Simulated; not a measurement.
Program: an electronic-structure code. Geometries: PBE0-D4/def2-TZVP. ΔE: electronic, gas phase. CBS: MP2 limit from def2 TZ/QZ plus the TZ coupled-cluster correction, frozen cores. This one scheme is used for every species. Functionals use def2-TZVPP. B3LYP here is the variant with VWN-RPA as its local correlation; programs differ in this. def2 core potentials past Kr. For Sb outer-core shells are correlated without core-valence functions, which leaves a few kJ/mol of doubt a bond. Each species was taken in one conformer, which may not be the lowest.

`CC[SiH2][SbH2]` + H₂ → `[SiH3][SbH2]` + ethane  (hydrogenolysis of the Si–C bond)

`CC[SiH2][SbH2]`:

Z-matrix (Å, degrees):
```
C
C 1 1.525
H 1 1.093 2 111.5
H 1 1.093 2 111.5 3 120.2
H 1 1.094 2 111.5 3 -120.0
Si 2 1.881 1 113.8 3 -178.2
H 2 1.095 1 110.5 3 59.8
H 2 1.096 1 110.4 3 -57.3
Sb 6 2.579 2 110.2 1 -60.5
H 6 1.490 2 110.3 1 -178.6
H 6 1.490 2 110.1 1 62.1
H 9 1.708 6 90.9 2 171.2
H 9 1.709 6 91.8 2 79.7
```

H₂:

Z-matrix (Å, degrees):
```
H
H 1 0.746
```

`[SiH3][SbH2]`:

Cartesian coordinates in Å:
```
Si 0.199 -0.833 0.415
Sb -0.430 0.866 -1.414
H 1.438 -1.542 -0.001
H -0.898 -1.830 0.535
H 0.425 -0.197 1.738
H 0.817 1.918 -0.906
H -1.551 1.619 -0.368
```

`CC`:

Z-matrix (Å, degrees):
```
C
C 1 1.519
H 1 1.093 2 111.4
H 1 1.093 2 111.4 3 120.0
H 1 1.093 2 111.4 3 -120.0
H 2 1.093 1 111.4 3 180.0
H 2 1.093 1 111.4 3 -60.0
H 2 1.093 1 111.4 3 60.0
```

Question: Is it downhill or uphill in electronic energy at CCSD(T)/CBS, and by how much? (An estimate is asked.)

Answer: Computed: Downhill: ΔE = -26.4 kJ/mol.

Question: What do these levels give: PBE0-D4, B3LYP-D4, ωB97X-V, ωB97M-V, PBE, PBE0, HF/def2-TZVPP, MP2/def2-TZVPP, SCS-MP2/def2-TZVPP, CCSD/def2-TZVPP, MP2/CBS(def2), CCSD/CBS(def2)? (Estimate.)

Answer: the program gave: PBE0-D4 -29.5, B3LYP-D4 -31.3, ωB97X-V -32.3, ωB97M-V -29.3, PBE -36.1, PBE0 -38.4, HF/def2-TZVPP -60.6, MP2/def2-TZVPP -22.3, SCS-MP2/def2-TZVPP -30.7, CCSD/def2-TZVPP -36.0, MP2/CBS(def2) -18.4, CCSD/CBS(def2) -32.1 kJ/mol.

Largest T1 diagnostic among the species: 0.014.

In def2-TZVPP, CCSD(T) changes the Hartree–Fock value by +30.3 kJ/mol (the triples alone add +5.7 kJ/mol) and MP2 changes it by +38.2 kJ/mol. The D4 term adds +15.7 kJ/mol with B3LYP and +8.9 kJ/mol with PBE0; it sums over pairs of atoms, weighted by their polarisabilities, and B3LYP, whose exchange is more repulsive, gets the larger term.

Wall times of runs on species here (2 to 13 atoms): PBE0-D4/def2-TZVPP single point (4 runs), 0.05 to 2.5 s each on 2 to 4 threads; B97M-V/def2-TZVPP single point (3 runs), 0.15 to 6.5 s each on 2 threads; wB97X-V/def2-TZVPP single point (4 runs), 0.15 to 6.5 s each on 2 to 4 threads; wB97M-V/def2-TZVPP single point (4 runs), 0.15 to 8.5 s each on 2 to 4 threads; CCSD(T)/def2-TZVPP single point (4 runs), 0.1 s to 2.5 min each on 2 to 4 threads; PBE0-D4/def2-TZVP vibrational analysis (3 runs), 0.15 to 92 s each on 2 threads. The processor was Intel Xeon Platinum 8581C (where recorded). Some hosts were shared with other jobs. The program was a development build.
